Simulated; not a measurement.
Results of a calculation; reference values are marked as such.
All-electron atom: Pt I in [Xe] 4f14 5d9 6s1.

Level of theory: Dirac Kohn-Sham, PBE, spin-unpolarised, spherical densities, finite nucleus; open shells are shared between the two j in proportion to 2j + 1; Fermi nuclear charge, rms radius 5.427 fm (a radial shooting solver on a logarithmic mesh with Libxc functionals).

Energy parts (eV):
| part | energy |
|---|---|
| total | -501856.33 |
| kinetic | 573823.49 |
| electron-nucleus | -1261566.80 |
| Hartree | 195605.53 |
| exchange-correlation | -9718.54 |

Orbitals (lengths in bohr, moments of r in powers of bohr):
orbital	occ.	eigenvalue (eV)	<r^2>
1s1/2	2	-78272.23	0.0004063
2s1/2	2	-13740.55	0.006146
2p1/2	2	-13173.26	0.004356
2p3/2	4	-11444.41	0.005546
3s1/2	2	-3227.277	0.03995
3p1/2	2	-2971.751	0.03647
3p3/2	4	-2591.716	0.04292
3d3/2	4	-2164.846	0.03299
3d5/2	6	-2082.928	0.03474
4s1/2	2	-693.4218	0.1946
4p1/2	2	-584.8418	0.1989
4p3/2	4	-494.3409	0.2321
4d3/2	4	-316.1827	0.2467
4d5/2	6	-299.3510	0.2586
4f5/2	6	-71.8204	0.3202
4f7/2	8	-68.3666	0.3296
5s1/2	2	-101.5114	1.021
5p1/2	2	-66.8943	1.213
5p3/2	4	-51.9767	1.462
5d3/2	3.6	-6.9785	3.293
5d5/2	5.4	-5.6504	3.696
6s1/2	1	-5.6705	9.940

The highest occupied level is 5d5/2 at -5.650 eV. The density falls to 0.001 e/bohr^3 at r = 4.36 bohr. The electron density at the nucleus is 1.974e+06 e/bohr^3. Summed over all electrons, <r^2> = 61.59 bohr^2, which gives a Langevin (diamagnetic) susceptibility term of -48.8 x 10^-6 cm^3/mol.

Cost: the calculation behind this took 0.16 s on one thread (processor not recorded).
